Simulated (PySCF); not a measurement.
## Levels of Rn(3+) from EOM-EA-GCCSD

Reference: closed-shell Rn(4+), [Xe] 4f14 5d10 6s2 6p2; 6p1/2 filled at m_j = -1/2, +1/2; one electron is added. Calculated with PySCF 2.14, two-component X2C-1e with screened spin-orbit coupling, x2c-TZVPPall-2c with one added diffuse shell each of s, p, d, f type (12s12p10d4f, 126 functions); frozen [Kr] 4d10 4f14; the 24 highest virtual spinors dropped; of the others 108 kept and the rest restored at second order. No Breit or QED terms. Binding energies in eV.

| level | Koopmans | second order | EOM-CCSD |
| --- | --- | --- | --- |
| 6p3/2 | 36.899 | 38.046 | 37.884 |
| 6d3/2 | 22.429 | 23.237 | 23.243 |
| 7s1/2 | 21.712 | 22.447 | 22.412 |
| 6d5/2 | 21.104 | 22.287 | 22.432 |
| 7p1/2 | 18.264 | 18.746 | 18.719 |
| 7p3/2 | 16.891 | 17.345 | 17.331 |
| 5f5/2 | 16.173 | 16.679 | 16.759 |

Electric-dipole lines between these computed levels:

| lower | upper | ΔE (eV) | vacuum wavelength (nm) |
| --- | --- | --- | --- |
| 6p3/2 | 6d3/2 | 14.641 | 84.68 |
| 6p3/2 | 7s1/2 | 15.472 | 80.13 |
| 6p3/2 | 6d5/2 | 15.452 | 80.24 |
| 6d3/2 | 7p1/2 | 4.524 | 274.1 |
| 6d3/2 | 7p3/2 | 5.913 | 209.7 |
| 6d3/2 | 5f5/2 | 6.484 | 191.2 |
| 7s1/2 | 7p1/2 | 3.693 | 335.7 |
| 7s1/2 | 7p3/2 | 5.081 | 244.0 |
| 6d5/2 | 7p3/2 | 5.102 | 243.0 |
| 6d5/2 | 5f5/2 | 5.673 | 218.5 |

Quantum defects δ = n − Z_c √(13.6057 eV / E) with Z_c = 4: 6p3/2 3.603, 6d3/2 2.940, 7s1/2 3.883, 6d5/2 2.885, 7p1/2 3.590, 7p3/2 3.456, 5f5/2 1.396.

For comparison, the ionisation energy of Rn(3+) is 36.9 ± 1.7 eV (theoretical estimate listed by NIST; NIST Atomic Spectra Database, ionization energies).

The highest levels are limited by the diffuse functions of the basis.

Run time: the PySCF run behind this took 91 s (wall time) on 4 threads of Arm Neoverse V2. The host was shared, so the time is rough. Work shared with other runs, such as the integrals, isn't counted.
